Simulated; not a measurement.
Values are calculated unless marked as measured or tabulated.
Kr3.25+, configuration [Ar] 3d10 4s2 4p(up 2, down 0.75) (fractional occupations, a model configuration). Level of theory: scalar-relativistic Kohn-Sham, PBE, spin-polarised, spherical densities, finite nucleus; Fermi nuclear charge, rms radius 4.1884 fm (a radial shooting solver on a logarithmic mesh with Libxc functionals).

X-ray form factor f0, the Fourier transform of the density (f0(0) = 32.75):

| sin(theta)/lambda (1/angstrom) | f0 (electrons) |
|---|---|
| 0.05 | 32.388 |
| 0.1 | 31.373 |
| 0.15 | 29.884 |
| 0.2 | 28.143 |
| 0.25 | 26.343 |
| 0.3 | 24.609 |
| 0.4 | 21.519 |
| 0.5 | 18.885 |
| 0.6 | 16.552 |
| 0.8 | 12.614 |
| 1 | 9.754 |
| 1.25 | 7.574 |
| 1.5 | 6.384 |
| 2 | 5.057 |

The calculation behind this took 0.18 s (wall time) on one thread (processor not recorded).
